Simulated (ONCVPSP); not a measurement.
**Cutoff test, calcium (Ca), ONCV**

ONCVPSP 4.0.1 input, shortened (lines: element, Z, core and valence counts, functional; n l f; lmax; l rc ep ncon nbas qcut; lloc lpopt rc5 dvloc0; l nproj debl; icmod fcfact rcfact), LDA (Perdew-Zunger), scalar-relativistic:

```
  Ca 20.00    3    4        3      upf
    1    0    2.00
    2    0    2.00
    2    1    6.00
    3    0    2.00
    3    1    6.00
    3    2    0.50
    4    0    1.50
    2
    0    1.70    0.00    4    7    5.70
    1    1.55    0.00    5    9   10.90
    2    3.15    0.00    5   10    5.90
    4    5    1.35    4.00
    0    2    1.30
    1    2    3.40
    2    2    3.20
    3    5.75    1.60
```

Task: For each optimised wave give the share of its norm inside rc, the residual kinetic energy above qcut (Ha) and the cutoffs (Ha) for errors of 10, 1, 0.1 and 0.01 mHa per electron.

Result:

```tsv
wave	norm inside rc	residual KE	10 mHa	1 mHa	0.1 mHa	0.01 mHa
3s	0.887	1.5e-04	8.5	13.2	19.7	42.5
4s	0.034	5.3e-05	3.0	10.7	15.3	27.4
3p	0.737	3.4e-08	10.8	29.5	39.3	46.5
p projector 2	0.095	2.4e-08	11.1	27.4	38.5	46.2
3d	0.680	2.2e-06	8.8	11.2	13.2	14.9
d projector 2	0.236	1.9e-05	12.8	14.8	16.5	22.4
```

The occupied waves need 29 Ha and 39 Ha for 1 and 0.1 mHa. 1 of 4 tests not solved or not reliable.

Timing: the ONCVPSP run behind this took 3.7 s on one thread (processor not recorded).
